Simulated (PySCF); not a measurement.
Values are calculated unless marked as measured or tabulated.
**Si3GeH10NO**

The system: Si3GeH10NO, a small molecule (built as: Si site whose three back bonds go to SiH3, NHSiH3, OGeH3); neutral, doublet. The structure, one conformer, was relaxed in the gas phase by PBE0-D3(BJ)/def2-SVP. No frequency run checks that it is a minimum.

SMILES: [SiH3]N[Si]([SiH3])[O][GeH3]

Coordinates in Å:
```
Si1     0.459   -1.263   -0.286
Si2    -0.471   -0.553   -2.336
N3      1.308    0.063    0.486
Si4     1.623    1.687   -0.072
O5     -0.743   -1.806    0.734
Ge6    -1.594   -0.952    2.056
H7      0.611   -0.051   -3.238
H8     -1.516    0.512   -2.188
H9     -1.107   -1.748   -2.970
H10     1.804   -0.198    1.338
H11     2.997    1.867   -0.636
H12     1.467    2.658    1.056
H13     0.626    1.993   -1.140
H14    -2.124    0.393    1.525
H15    -2.739   -1.886    2.471
H16    -0.613   -0.727    3.222
```

EPR values by unrestricted B3LYP, IGLO-III on N O Si, def2-TZVP-core on Ge, pcH-1 on H (-core: s and p functions uncontracted, three tight s functions added).

Q: Predict g and the largest hyperfine couplings. Where does the spin sit?

A: g = 2.0009, 2.0021, 2.0030. The spin sits on Si1 (79 %, bonded to 1 N + 1 O + 1 Si) by Mulliken populations.
```tsv
atom	isotope	isotropic (MHz)	dipolar, principal values (MHz)
Si1	29Si	-654.8	-127.4, 62.4, 65.0
Si2	29Si	-150.2	-28.3, 12.6, 15.7
O5	17O	-66.6	-17.9, 8.4, 9.5
H8	1H	56.8	-2.8, -0.2, 3.0
Si4	29Si	-17.5	-3.2, 1.3, 1.8
H12	1H	16.2	-1.0, -0.8, 1.7
```

Q: How do the isotropic couplings move with BHandHLYP?

A: Si1 -654.8 to -688.3 MHz, Si2 -150.2 to -149.3 MHz, O5 -66.6 to -65.1 MHz, H8 56.8 to 56.4 MHz.

Hyperfine couplings lack scalar relativity, which matters from Cu on.

Timing: of two timed runs behind this (inputs of 16 atoms), the shorter took 3.6 min of wall time and the longer 4.5 min, on one thread of Intel Xeon 6975P-C. The hosts were shared with other jobs.
